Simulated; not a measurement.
Values are calculated unless marked as measured or tabulated.
Ionisation of neutral protactinium, [Rn] 5f2 6d1 7s2, to [Rn] 5f2 7s2 as the strength of local exchange is varied. Level of theory: Dirac Kohn-Sham, Slater X-alpha exchange (alpha = 2/3 is LDA exchange), no correlation, spin-unpolarised, spherical densities, finite nucleus; open shells are shared between the two j in proportion to 2j + 1; Fermi nuclear charge, rms radius 5.6995 fm (a radial shooting solver on a logarithmic mesh with Libxc functionals).

alpha	E(Pa) (hartree)	exchange (hartree)	IE (eV)	-e of the level emptied (eV)	<r> of it (bohr)
0.667	-27263.2597	-445.5320	4.544	1.442 (6d5/2)	3.561
0.701	-27285.9801	-468.6405	4.784	1.624 (6d5/2)	3.495
0.746	-27316.0809	-499.2839	5.113	1.879 (6d5/2)	3.414
0.949	-27452.2875	-638.3480	6.741	3.199 (6d5/2)	3.111
0.976	-27470.4552	-656.9463	6.975	3.394 (6d5/2)	3.077
0.982	-27474.4941	-661.0826	7.027	3.438 (6d5/2)	3.070
1.033	-27508.8488	-696.2882	7.479	3.819 (6d5/2)	3.009

NIST Atomic Spectra Database: 5.9 +/- 0.12 eV (semi-empirical). The Delta-SCF value meets it near alpha = 0.84. Spin polarisation and multiplet splitting are left out, so open shells lie too high by an amount that depends on their filling. Sharing an open shell by 2j + 1 raises it above the true ground level by a part of the spin-orbit splitting, which enters the differences from NIST.

Beside tabulated values, note that spin-unpolarised runs miss the spin-polarisation part of the exchange energy of open shells.

Timing: 14 timed runs behind this took 0.28 to 0.36 s of wall time each (median 0.29 s), on one thread (processor not recorded).
